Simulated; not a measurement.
Species: I. Configuration: [Kr] 4d10 5s2 5p4 6s1 (not the ground configuration). Method: scalar-relativistic Kohn-Sham, BP86, spin-polarised, spherical densities, point nucleus; open shells are filled with parallel spins first (spin-orbit coupling, left out, can overturn this in heavy ions); computed with a radial shooting solver on a logarithmic mesh with Libxc functionals.

Normalised radial functions P(r) = r R(r), r in bohr:

```
   r/bohr * 6s up (the largest magnitude, 0.458, reaches the edge; | marks zero)
0.0009489                             *
 0.001296                             |*
 0.001785                             |*
 0.002439                             |*
 0.003332                             |*
 0.004552                             |*
 0.006268                             | *
 0.008564                             | *
   0.0117                             | *
  0.01598                             | *
  0.02201                             | *
  0.03007                             |*
  0.04108                            *|
  0.05657                          *  |
  0.07729                          *  |
   0.1056                           * |
   0.1442                             |*
   0.1986                             |   *
   0.2714                             |   *
   0.3708                            *|
   0.5065                      *      |
   0.6975                       *     |
   0.9529                             |  *
    1.302                             |           *
    1.779                             |         *
    2.449                          *  |
    3.346           *                 |
    4.571  *                          |
    6.295    *                        |
      8.6              *              |
    11.75                        *    |
    16.05                            *|
```

6s up: eigenvalue -2.278 eV, 5 radial nodes at r = 0.0338, 0.134, 0.357, 0.863, 2.33 bohr, <r> = 5.84 bohr, 90 % of the charge inside 8.56 bohr.

Timing: the calculation behind this needed 0.23 s of wall time on one thread (processor not recorded).
